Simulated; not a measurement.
Species: H₃AlOSi, SMILES `O[Si][AlH2]` (charge 0, multiplicity 1).

### Question
Give a relaxed geometry from PBE0-D3(BJ)/def2-TZVP run with an electronic-structure code.

### Answer
One answer among several that fit: the end point of this relaxation (other conformers can exist; outside a Z-matrix the atoms follow the SMILES, hydrogens last).
Cartesian coordinates (Å) in one orientation:
```xyz
6

O      1.931     0.000     0.353
Si     1.098    -1.379     0.752
Al    -1.119    -0.184     0.133
H      1.437     0.770     0.041
H     -0.665     1.299    -0.336
H     -2.682    -0.505     0.096
```
